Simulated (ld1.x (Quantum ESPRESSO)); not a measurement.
## N: excitation energies, all-electron against TM

ld1.x (Quantum ESPRESSO) 7.5 input, shortened:

```
&input
   title='N', zed=7., rel=0, dft='PBESOL', iswitch=3,
   config='[He] 2s2 2p3 3d-2'
 /
 &inputp
   pseudotype=2, tm=.true., lloc=-2, rcloc=1.95,
   nlcc=.false.
 /
3
2S  1  0   2.00   0.00  0.85  0.85  0.0
2P  2  1   3.00   0.00  2.35  2.35  0.0
3D  3  2  -2.00   0.15  2.20  2.20  0.0
 &test
   configts(1)='2s2 2p3'
 /
```

Energies are relative to the spin-unpolarised reference configuration 2s2 2p3; without spin polarisation the order of configurations can differ from experiment.

```
valence configuration  charge  ΔE all-electron (eV)  error AE − PS (meV)
              2s2 2p2      +1                13.527                  +72
              2s2 2p1      +2                42.269                 +673
              2s2 2p0      +3                89.156                +2706
            2s2 2p2.5    +0.5                 5.065                 +9.6
              2s0 2p5       0                22.836                  -57
            2s2 2p3.3    -0.3                -1.605                 +0.5
              2s1 2p3      +1                25.208                 -140
```

Levels in the configuration 2s2 2p0:

```
level  all-electron (eV)  pseudo (eV)
   2s            -67.811      -66.333
```

Run time: the calculation behind this took 3 s of wall time on one thread (processor not recorded).
